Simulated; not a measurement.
# Which isomer of F2GaH3OSi gives these data?

These gas-phase data were calculated for one isomer of F2GaH3OSi at PBE0-D4/def2-SVP (harmonic, unscaled wavenumbers; equilibrium rotational constants with average atomic masses):

```
rotational constants            : 5.324, 1.299, 1.146 GHz
all wavenumbers above 1500 cm⁻¹ : 2282, 2269, 2100
```

Candidates:

(1) `[F][Ga]([F])[O][SiH3]`, a singlet
(2) `F[SiH2][O][GaH][F]`, a singlet

**Question.** Which structure fits?

**Answer.** Candidate (2). The band at 2100 cm⁻¹ lies where the Ga–H stretch is expected; (1) has no mode between 1700 and 2150 cm⁻¹.

The same quantities for all candidates:

```tsv
	rotational constants (GHz)	wavenumbers above 1500 cm⁻¹	E above the lowest, PBE0-D4/def2-SVP (kcal/mol)
(1)	5.663, 1.429, 1.157	2261, 2236, 2235	19.0
(2)	5.324, 1.299, 1.146	2282, 2269, 2100	0.0
```

Each candidate is one conformer. Programs: an electronic-structure code.

Timing: 4 timed runs behind this (inputs of 8 atoms) took 25 to 88 s of wall time each, on 2 threads of Arm Neoverse V1. The hosts were shared, and the program was a development build.
